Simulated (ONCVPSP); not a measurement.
What the settings do to the ONCV potential of Th

Base potential:

thorium (Th), optimised norm-conserving Vanderbilt (ONCV), made with ONCVPSP 4.0.1 (PBEsol, scalar-relativistic). Core [Xe] 4f14 5d10, reference 6s2 6p6 6d2 7s1.75 7p0.25. Waves: 6s+7s: rc 2.30 bohr, ncon 4, nbas 8, qcut 5.2 1/bohr, 2 projectors; 6p+7p: rc 3.40 bohr, ncon 3, nbas 7, qcut 3.6 1/bohr, 2 projectors; 6d: rc 4.00 bohr, ncon 4, nbas 9, qcut 3.1 1/bohr, 2 projectors, debl 3.5 Ha; f scattering state at 0.02 Ha: rc 3.70 bohr, ncon 3, nbas 6, qcut 3 1/bohr, 2 projectors, debl 2.3 Ha. Local part: polynomial inside 1.70 bohr (lpopt 1, dvloc0 -1 Ha). Core correction: Teter function, fcfact 5, rcfact 1.6.

In the f channel the program set the typed energies aside and used -0.153, 2.147 Ha.

All-electron outer shells of the reference configuration (PBEsol, scalar-relativistic, ld1.x):

```
shell  level (eV)  outermost node (bohr)  outermost maximum (bohr)
   5d      -91.22                   0.44                      0.83
   6s      -46.30                   0.81                      1.40
   6p      -23.69                   0.93                      1.67
   7s       -4.66                   1.82                      3.49
   6d       -3.37                   1.13                      2.43
   7p       -1.40                   2.27                      4.83
```

Cutoffs, loose and tight: the cutoffs (Ha) at which the residual kinetic energy of the hardest occupied pseudo-wave falls to 1 and 0.1 mHa per electron. They do not see the model core or the augmentation charge, which bear on the density cutoff. Test errors are all-electron minus pseudo excitation energies from the reference, over the configurations 6s2 6p6 6d2 7s2 7p0; 6s2 6p6 6d2 7s1 7p0; 6s2 6p6 6d2 7s0 7p0; 6s2 6p6 6d3 7s0 7p0. A dash means not determined; rows that change the core or the reference have their own tests.

For the base: The cutoffs count occupied waves only; projector 2 of the f channel, the hardest unoccupied one, needs 28 Ha at the loose tolerance.

| change | outcome | cutoff, loose | cutoff, tight | bound ghosts | GHOST(+) flags above zero | largest test error (meV) |
| --- | --- | --- | --- | --- | --- | --- |
| base | generated, projector energies reset by the program | 10 Ha | 12 Ha | none | s, d, f | -129 |
| p: qcut 3.8 | generated, projector energies reset by the program | 10 Ha | 12 Ha | none | s, d, f | -128 |
| core correction Teter function, fcfact 2.75, rcfact 1.1 | generated, projector energies reset by the program | 10 Ha | 12 Ha | none | s, d, f | -126 |

What comes out with this change to the base: core correction Teter function, fcfact 5, rcfact 1.96?

outcome: generated, projector energies reset by the program; cutoff, loose: 10 Ha; cutoff, tight: 12 Ha; bound ghosts: none; GHOST(+) flags above zero: s, d, f; largest test error (meV): -181.

Run times: 4 timed runs behind this needed 7.4 to 7.6 s of wall time each, on one thread (processor not recorded).
